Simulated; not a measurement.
Total energies of Cu(acac)(SMe2) (C7H13CuO2S) from the program at PBE0-D4/def2-TZVP, gas phase (1 Eh = 27.2114 eV = 2625.5 kJ/mol). The reference geometry is relaxed at PBE-D4/def2-SVP.

| state | geometry | energy (Eh) |
| --- | --- | --- |
| charge 0 singlet | reference | -2463.11931 |
| charge 1 doublet | reference | -2462.85699 |
| charge -1 doublet | reference | -2463.08591 |
| free Cu atom (doublet) | – | -1640.24417 |
| free O atom (triplet) | – | -75.01860 |
| free C atom (triplet) | – | -37.80537 |
| free H atom (doublet) | – | -0.50104 |
| free S atom (triplet) | – | -397.97371 |

Single mean-field runs in def2-TZVP are fitted with def2-universal-jkfit.

(1) Work out the vertical ionisation energy to the doublet.

(2) Work out the vertical electron affinity, to the doublet.

(3) Give the fundamental gap IE − EA, the Mulliken electronegativity (IE + EA)/2 and the hardness (IE − EA)/2.

(4) What is the binding energy per atom against free atoms?

(1) E(charge 1 doublet) − E(charge 0 singlet) = -2462.85699 − (-2463.11931) = 0.26232 Eh = 7.14 eV. For comparison, −ε of the highest occupied level is 5.60 eV at this level, 1.54 eV less.

(2) E(charge 0 singlet) − E(charge -1 doublet) = -2463.11931 − (-2463.08591) = -0.03340 Eh = -0.91 eV; negative, so the extra electron isn't bound. The basis lacks diffuse functions, which makes affinities too small.

(3) From the values in Eh: IE − EA = 0.26232 − (-0.03340) = 0.29572 Eh = 8.05 eV; (IE + EA)/2 = 3.11 eV; (IE − EA)/2 = 4.02 eV. The HOMO–LUMO gap of the same run is 4.99 eV, 3.06 eV smaller than the fundamental gap.

(4) Atoms: 1 × (-1640.24417) + 2 × (-75.01860) + 7 × (-37.80537) + 13 × (-0.50104) + 1 × (-397.97371) = -2459.40619 Eh. Binding: -2459.40619 − (-2463.11931) = 3.71312 Eh = 101.04 eV, or 4.21 eV for each of 24 atoms (no zero-point energy, no counterpoise term).

At PBE0-D4/def2-TZVP the highest occupied level of the charge -1 doublet lies above zero (up to 2.46 eV). By energy differences it is unbound by 0.91 eV (vertical, against the charge 0 singlet, at PBE0-D4/def2-TZVP) and held by the finite basis.

Time and hardware: 3 timed runs behind this (PBE0-D4/def2-TZVP single point; inputs of 24 atoms) needed 4.1 to 16 s of wall time each, on one NVIDIA H100 GPU, with 2 threads of AMD EPYC 7R13. Launch command: `dft run in.yaml --threads 2 --pin off --events-out ev --progress --plain --max-ram 32768MiB --backend cuda --devices 0, --max-vram 18GiB`. The hosts and some GPUs were shared, so the times are rough. The program was a development build.
